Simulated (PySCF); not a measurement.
C₃H₂O, SMILES C=C=C=O. Atoms are numbered in the order given.

```xyz
6

C     -0.1019     1.8405     0.0000
C      0.2804     0.5657     0.0000
C     -0.0054    -0.7045     0.0000
O     -0.0639    -1.8770     0.0000
H      0.6321     2.6587     0.0000
H     -1.1597     2.1466     0.0000
```
Charge 0, spin multiplicity 1.

Coordinates come from a r2SCAN-D4/def2-SVP optimisation.

Two levels are set side by side: PBE/pcSseg-2 (PySCF) and KT2/pcSseg-2 (PySCF). GIAO shifts against H2O (¹⁷O), TMS (¹H), TMS (¹³C) at the same level; non-relativistic, no solvent, atoms listed together averaged. Differences are taken from unrounded values.

```csv
quantity,KT2
δ(¹³C) of C1 (ppm),174.7
δ(¹³C) of C2 (ppm),192.8
δ(¹³C) of C3 (ppm),233.6
δ(¹⁷O) of O4 (ppm),573.8
```

Q: What does PBE give, and how far is it from KT2? (Estimate from the structure and the level; the computed values follow.)

A: 
```tsv
quantity	PBE	PBE minus KT2
δ(¹³C) of C1 (ppm)	189.8	15.1
δ(¹³C) of C2 (ppm)	213.5	20.6
δ(¹³C) of C3 (ppm)	251.3	17.8
δ(¹⁷O) of O4 (ppm)	628.9	55.1
```

Rough cost on one machine, each run with all the roots and properties that it gave: KT2 against PBE within a factor of 2.
